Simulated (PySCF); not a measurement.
A species of formula C4H8GeO has this rotational fingerprint, computed with PBE0-D3(BJ)/def2-SVP geometry optimisation, gas phase (PySCF 2.14.0):

| Property | Result |
| --- | --- |
| Rotational constants | A = 4697, B = 1390, C = 1141 MHz |
| Dipole components | \|μa\| = 0.02 D, \|μb\| = 1.05 D, \|μc\| = 0.20 D |
| Inertial defect | -28.32 u·Å² |
| κ | -0.86 |

**Question.** Which structure is it? (One computed conformer of each.)
A. `[GeH3:1][O:2][C:3]1=[CH:4][CH2:5][CH2:6]1` with Ge1–O2–C3–C4 1°
B. `[GeH3:1][O:2][C@H:3]1[C@@H:4]2[CH2:5][C@H:6]12` with Ge1–O2–C3–C4 -39°
C. `[GeH3:1][O:2][C@H:3]1[CH:4]=[CH:5][CH2:6]1` with Ge1–O2–C3–C4 180°
D. `[CH2:1]=[CH:2][C:3](=[CH2:4])[O:5][GeH3:6]` with C1–C2–C3–C4 180°, C2–C3–O5–Ge6 -179°
E. `[CH2:1]=[C:2]1[CH2:3][C@H:4]1[O:5][GeH3:6]` with C3–C4–O5–Ge6 116°
F. `[CH3:1][C:2]#[C:3][GeH2:4][O:5][CH3:6]` with C3–Ge4–O5–C6 -54°

**Answer.** E. It is C=C1C[C@H]1[O][GeH3], an asymmetric top, point group C1. The candidates at the same level (rigid rotor, commonest isotopes):

```csv
SMILES,A (MHz),B (MHz),C (MHz),μa (D),μb (D),μc (D),Δ (u·Å²),point group,rotor
[GeH3][O][C@H]1[C@@H]2C[C@@H]21,7804,1190,1130,0.36,1.72,0.04,-42.00,near Cs,near-prolate asymmetric top
CC#[C][GeH2][O]C,4033,1189,954.5,2.23,0.37,0.85,-20.91,C1,asymmetric top
C=C1C[C@H]1[O][GeH3],4697,1390,1141,0.02,1.05,0.20,-28.32,C1,asymmetric top
[GeH3][O][C@H]1C=CC1,8759,1059,987.0,0.34,0.88,0.73,-22.84,C1,near-prolate asymmetric top
C=CC(=C)[O][GeH3],5365,1187,984.1,1.25,0.23,0.00,-6.50,Cs,near-prolate asymmetric top
[GeH3][O]C1=CCC1,8604,1066,972.4,1.26,0.66,0.00,-12.99,Cs,near-prolate asymmetric top
```

`C=CC(=C)[O][GeH3]` has B 15 % too low; `[GeH3][O][C@H]1C=CC1` has A 86 % too high; `[GeH3][O][C@H]1[C@@H]2C[C@@H]21` has A 66 % too high; `[GeH3][O]C1=CCC1` has A 83 % too high; `CC#[C][GeH2][O]C` has C 16 % too low. No structure here is proved a minimum.

Time and hardware: 6 timed runs behind this (PBE0-D3(BJ)/def2-SVP geometry optimisation; inputs of 14 atoms) needed 58 s to 2.7 min of wall time each (median 72 s), on one thread of Arm Neoverse V1 or Arm Neoverse V2 (where recorded). Some hosts were shared with other jobs, which can slow a run.
